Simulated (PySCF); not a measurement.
**Computed structure and properties of [Ra(mal)]+**

System: [Ra(mal)]+ (singlet); start: template (C2v). Method: PySCF 2.14.0, RKS PBE0, Ra CRENBL with ECP78, O def2-SVP, C def2-SVP, H def2-SVP; non-relativistic Hamiltonian with scalar-relativistic core potentials where named; density fitting; no spin-orbit coupling.

Input of the relaxation:

```python
mol = gto.M(atom='''
Ra     0.00000     0.00000    -0.79017
O      1.40000    -0.00000     1.66933
O     -1.40000     0.00000     1.66933
C      1.24000    -0.00000     2.92933
C     -1.24000     0.00000     2.92933
C      0.00000     0.00000     3.58933
H      2.17000    -0.00000     3.52933
H     -2.17000     0.00000     3.52933
H      0.00000     0.00000     4.66933''',
    basis={'Ra': 'CRENBL', 'O': 'def2-SVP', 'C': 'def2-SVP', 'H': 'def2-SVP'},
    ecp={'Ra': 'CRENBL'},
    charge=1, spin=0)
mf = dft.RKS(mol, xc='PBE0')
mf.grids.atom_grid = (50, 194)
mf = mf.density_fit()  # fitting sets: Ra AutoAux, O def2-universal-JKFIT, C def2-universal-JKFIT, H def2-universal-JKFIT
mf.conv_tol = 1e-08; mf.max_cycle = 55
mf.kernel(dm0)  # dm0: converged density of the start geometry
# quasi-Newton relaxation in Cartesian coordinates to a largest gradient under 0.00045 Eh/bohr, steps kept in the point group
```

Run from Python with OMP_NUM_THREADS=2; the lines above give its settings. Where DIIS fails, smearing, a level shift and second-order steps follow.
It took 40 s on 2 threads of Intel(R) Xeon(R) Platinum 8488C (Sapphire Rapids) (shared host), from the converged density of the start.

Course of the relaxation:

```
step  energy above end (eV)  largest force component within the symmetry (eV/Å)
   0                 0.8359                                               3.144
   1                 0.5115                                               2.739
   2                 0.0218                                               0.437
   3                 0.0033                                               0.322
   4                 0.0005                                               0.108
   5                 0.0002                                               0.023
   6                 0.0001                                               0.014
   7                 0.0000                                               0.005
```

Relaxed geometry (C2v):

```xyz
9

Ra    0.0000    0.0000   -0.4083
O     1.4357    0.0000    1.6173
O    -1.4357    0.0000    1.6173
C     1.2396    0.0000    2.8706
C    -1.2396    0.0000    2.8706
C     0.0000    0.0000    3.5225
H     2.1425    0.0000    3.5106
H    -2.1425    0.0000    3.5106
H     0.0000    0.0000    4.6134
```

```csv
contact,Å
Ra1–O2 (mal),2.483
```

On the finer grid (75, 302):

```json
{
  "HOMO": "-10.21 eV",
  "LUMO": "-5.49 eV",
  "Dipole about the centre of mass": "4.20 D",
  "Set of Mulliken populations of Ra1 outside the core potential": "s 2.08, p 6.05, d 0.36",
  "D3(BJ) dispersion energy (not in the energies)": "-0.189 eV"
}
```

| atom | Mulliken (e) | Löwdin (e) | spin (e) |
| --- | --- | --- | --- |
| Ra1 | 1.51 | 1.30 | 0.00 |
| O2 | -0.49 | -0.29 | 0.00 |
| O3 | -0.49 | -0.29 | 0.00 |
| C4 | 0.24 | 0.16 | 0.00 |
| C5 | 0.24 | 0.16 | 0.00 |
| C6 | -0.21 | -0.19 | 0.00 |
| H7 | 0.07 | 0.04 | 0.00 |
| H8 | 0.07 | 0.04 | 0.00 |
| H9 | 0.07 | 0.06 | 0.00 |

On the grid (50, 194), as all that follows. Harmonic modes: a minimum; lowest 107 cm⁻¹ (negative: unstable), highest 3245 cm⁻¹, zero-point energy 1.555 eV.

Taking off one mal (charge -1, singlet; the rest: singlet) in vacuum, both parts rigid, costs 12.78 eV; the small basis without counterpoise inflates it. Most of it is the attraction of opposite charges; other ways to part are cheaper, and one spin state was tried for the rest.

Rigid scan of mal along the line from its metal:

| distance to the donors' midpoint (Å) | energy (eV) |
| --- | --- |
| 1.73 | 0.785 |
| 1.83 | 0.319 |
| 1.93 | 0.073 |
| 2.03 | 0.000 |
| 2.13 | 0.059 |
| 2.23 | 0.218 |
| 2.43 | 0.730 |
| 2.73 | 1.716 |
| 3.13 | 3.036 |
| 3.63 | 4.395 |

One start shape was tried, so this needn't be the lowest isomer.
